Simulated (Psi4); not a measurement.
HOSi, charge +1, singlet, at a GFN2-xTB geometry (a state made from the parent by changing its charge), atoms displaced at random by about 0.08 Å a coordinate; PBE0/cc-pVDZ, gradient (Psi4).

The Psi4 input:
```
memory 2 GB

molecule {
1 1
O     0.14366745    0.06084444   -0.94417194
Si    0.04738107   -0.10276702    0.52343387
H     0.04118553    0.06450813    1.79679460
symmetry c1
no_reorient
no_com
}

set {
  basis cc-pvdz
}

gradient('pbe0')
print_variables()
```

It wrote (shortened):

```
gradient() will perform analytic gradient computation.

   => Loading Basis Set <=

    Name: CC-PVDZ
    Role: ORBITAL
    Keyword: BASIS

         ---------------------------------------------------------
                                   SCF
               by Justin Turney, Rob Parrish, Andy Simmonett
                          and Daniel G. A. Smith
                              RKS Reference
         ---------------------------------------------------------

  ==> Geometry <==

    Molecular point group: c1
    Full point group: C1

    Geometry (in Angstrom), charge = 1, multiplicity = 1:

       Center              X                  Y                   Z               Mass
    ------------   -----------------  -----------------  -----------------  -----------------
         O            0.143667450000     0.060844440000    -0.944171940000    15.994914619570
         SI           0.047381070000    -0.102767020000     0.523433870000    27.976926534650
         H            0.041185530000     0.064508130000     1.796794600000     1.007825032230

  Running in c1 symmetry.

  Rotational constants: A =     36.39395  B =      0.65977  C =      0.65216 [cm^-1]
  Rotational constants: A = 1091063.14423  B =  19779.47278  C =  19551.40677 [MHz]
  Nuclear repulsion =   47.362198941353441

  Charge       = 1
  Multiplicity = 1
  Electrons    = 22
  Nalpha       = 11
  Nbeta        = 11

  ==> Algorithm <==

  SCF Algorithm Type is DF.
  DIIS enabled.
  MOM disabled.
  Fractional occupation disabled.
  Guess Type is SAD.
  Energy threshold   = 1.00e-08
  Density threshold  = 1.00e-08
  Integral threshold = 1.00e-12

  ==> Primary Basis <==

  Basis Set: CC-PVDZ
    Blend: CC-PVDZ
    Number of shells: 17
    Number of basis functions: 37
    Number of Cartesian functions: 39
    Spherical Harmonics?: true
    Max angular momentum: 2

  ==> DFT Potential <==

   => LibXC <=

    Version 7.1.2
    S. Lehtola, C. Steigemann, M. J. T. Oliveira, and M. A. L. Marques,  SoftwareX 7, 1–5 (2018) (10.1016/j.softx.2017.11.002)

   => Composite Functional: PBE0 <=

    PBE0 Hyb-GGA Exchange-Correlation Functional

    C. Adamo and V. Barone,  J. Chem. Phys. 110, 6158 (1999) (10.1063/1.478522)
    M. Ernzerhof and G. E. Scuseria,  J. Chem. Phys. 110, 5029 (1999) (10.1063/1.478401)

    Deriv               =              1
    GGA                 =           TRUE
    Meta                =          FALSE

    Exchange Hybrid     =           TRUE
[...]
  @DF-RKS Final Energy:  -364.69829306690002
    Total Energy =                       -364.6982930669000211
[...]
    wK tasked:                  No
    Integrals threads:           1
    Schwarz Cutoff:          1E-12
    Fitting Condition:       1E-10

   => Auxiliary Basis Set <=

  Basis Set: (CC-PVDZ AUX)
    Blend: CC-PVDZ-JKFIT
    Number of shells: 69
    Number of basis functions: 205
    Number of Cartesian functions: 236
    Spherical Harmonics?: true
    Max angular momentum: 3

  ==> DFT Potential <==

   => LibXC <=

    Version 7.1.2
    S. Lehtola, C. Steigemann, M. J. T. Oliveira, and M. A. L. Marques,  SoftwareX 7, 1–5 (2018) (10.1016/j.softx.2017.11.002)

   => Composite Functional: PBE0 <=

    PBE0 Hyb-GGA Exchange-Correlation Functional

    C. Adamo and V. Barone,  J. Chem. Phys. 110, 6158 (1999) (10.1063/1.478522)
    M. Ernzerhof and G. E. Scuseria,  J. Chem. Phys. 110, 5029 (1999) (10.1063/1.478401)

    Deriv               =              1
    GGA                 =           TRUE
    Meta                =          FALSE

    Exchange Hybrid     =           TRUE
    MP2 Hybrid          =          FALSE

   => Exchange Functionals <=

    0.7500   Perdew, Burke & Ernzerhof

   => Exact (HF) Exchange <=

    0.2500               HF

   => Correlation Functionals <=

    1.0000   Perdew, Burke & Ernzerhof

   => LibXC Density Thresholds  <==

    XC_HYB_GGA_XC_PBEH:  1.00E-15

   => Molecular Quadrature <=

    Radial Scheme          =       TREUTLER
    Pruning Scheme         =           NONE
    Nuclear Scheme         =       TREUTLER

    Blocking Scheme        =         OCTREE
    BS radius alpha        =              1
    Pruning alpha          =              1
    Radial Points          =             75
    Spherical Points       =            302
    Total Points           =          64812
    Total Blocks           =            547
    Max Points             =            256
    Max Functions          =             37
    Weights Tolerance      =       1.00E-15

  -Total Gradient:
     Atom            X                  Y                   Z
    ------   -----------------  -----------------  -----------------
       1       -0.001520900657     0.000574209003     0.044124589647
       2       -0.000624979126     0.008058073076     0.069996819184
       3        0.002140960072    -0.008643823135    -0.114067516530

  Variable Map:
  ----------------------------------------------------------------------------
[...]
  Array Variable Map:
  ----------------------------------------------------------------------------
[...]
[...]
```
